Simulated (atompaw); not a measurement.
## Pseudopotential generation for Pa (Z = 91): PAW (atompaw), PBE, scalar-relativistic.

The input file (atompaw 4.2.0.5):

```
Pa 91
GGA-PBE scalarrelativistic loggrid 2001 logderivrange -6 5 276
7 7 6 5 0 0
7 0 0
7 1 0
6 2 1
5 3 2
0 0 0
c
c
c
c
c
v
v
c
c
c
c
v
v
c
c
c
v
c
v
3
2.60 2.15 2.20 2.15
n
n
y
1.05
n
y
1.9
n
custom polynom gramschmidtortho sinc
4 0 troulliermartins
1.80
2.50
2.60
2.60
2.60
2.60
2.60
2.60
PWSCFOUT
UPFDX 0.0125d0 UPFXMIN -7.d0 UPFZMESH 91.d0
END
```

Command:

```bash
atompaw < Pa.input > Pa.log
```

Output (summary file):

```
[... start of the log left out ...]
         rc =    2.6051142603703599
        irc =         1507
   rc_shape =    2.1604149222923414
    rc_vloc =    2.2058164529048270
    rc_core =    2.1604149222923414
   Vloc: Norm-conserving Troullier-Martins with l= 4;e=   0.0000E+00
   Projector type: polynomial pseudization + Gram-Schmidt ortho.
   Sinc^2 compensation charge shape zeroed at   2.1604E+00

 Number of basis functions     8
 No.   n  nodes  l      Energy         Cp coeff         Occ
  1    6    5    0   -0.4302292E+01  0.1000000E+01  0.2000000E+01
  2    7    6    0   -0.1074984E+01  0.3394895E-01  0.0000000E+00
  3    6    4    1   -0.2586893E+01  0.1000000E+01  0.6000000E+01
  4    7    5    1   -0.7341926E+00  0.2011724E-01  0.0000000E+00
  5    6    3    2   -0.1028864E+01  0.1000000E+01  0.1000000E+01
  6  999    4    2    0.1050000E+01  0.3324263E-01  0.0000000E+00
  7    5    1    3   -0.1107997E+01  0.1000000E+01  0.2000000E+01
  8  999    2    3    0.1900000E+01 -0.5887344E+00  0.0000000E+00

 Eigenvalues of overlap operator (in the basis of projectors):
    1       -6.57653345E-02
    2        4.76735362E-03
    3        1.03331569E+00
    4        1.16347870E+00
    5        3.26879118E+00
    6        6.13229262E+00
    7        9.10852281E+00
    8        2.31551975E+03

The overlap operator has at least one negative eigenvalue!
It might be not positive definite...
Program is stopping.
This probably means that your projectors are too similar
or that your PAW basis is incomplete.
Advice: try to change your input parameters (f.i. : reference energies).
```

The run stopped because the overlap operator built from these waves and projectors is not positive definite.

The run took about 7.5 s on one core of a shared server CPU.
